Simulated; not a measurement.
Species: W III. Configuration: [Xe] 4f14 5d3 6s1 (not the ground configuration). Calculated with a radial shooting solver on a logarithmic mesh with Libxc functionals: Dirac Kohn-Sham, PBE, spin-unpolarised, spherical densities, finite nucleus; open shells are shared between the two j in proportion to 2j + 1; Fermi nuclear charge, rms radius 5.3658 fm.

Radial electron density D(r) = 4 pi r^2 rho(r):

r (bohr)   D(r) (e/bohr)
0.0009173          6.870
0.001233           10.80
0.001671           16.90
0.002247           25.55
0.003046           37.87
0.004095           53.37
0.005549           71.84
0.007461           89.43
0.01011            102.1
0.0137             104.6
0.01842            97.97
0.02497            92.89
0.03357            103.6
0.0455             127.1
0.06117            134.1
0.0829             113.4
0.1115             106.6
0.1511             123.7
0.2047             101.6
0.2752             65.10
0.373              73.04
0.5015             67.36
0.6797             35.81
0.9139             19.64
1.239              12.07
1.665              5.571
2.257              2.113
3.058             0.7574
4.112             0.1732
5.573            0.01494
7.493          0.0003726

D(r) has 4 maxima, at r = 0.0125, 0.0565, 0.157, 0.417 bohr, and minima at 0.0244, 0.102, 0.296 bohr, inside which lie 2.02, 11.14, 29.93 electrons.

The run behind this took 0.19 s on one thread (processor not recorded).
